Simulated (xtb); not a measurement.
I4Sn, charge +2, singlet, geometry from GFN2-xTB of the parent state (such geometries of metal compounds can be far from the true shape) (a state made from the parent by changing its charge).

Input for xtb:
```
$ xtb mol.xyz --gfn 0 --chrg 2 --uhf 0 --json

# file mol.xyz
5

I     -1.65170208    -0.64443435    -2.09048008
Sn     0.00000000    -0.00000000    -0.00000000
I      0.58452688     2.67655551    -0.08888920
I      2.31947770    -1.44851091    -0.18804700
I     -1.25230250    -0.58361025     2.36741629
```

Q: Give the HOMO-LUMO gap at the level GFN0-xTB (xtb).

A: 0.00 eV. At the parent's tetrahedral geometry, held fixed here, the highest occupied level is threefold degenerate and only partly filled: electronic smearing puts about 1.37 electrons in each of its orbitals. So this is a fractionally occupied state, not a true closed-shell singlet, and the energy and charges below belong to it too.

Q: Give the total energy at the level GFN0-xTB.

A: -12.5444 Eh

Q: Estimate the partial charges in atom order that GFN0-xTB returns for this input.

A: I1 0.18, Sn2 1.28, I3 0.18, I4 0.18, I5 0.18
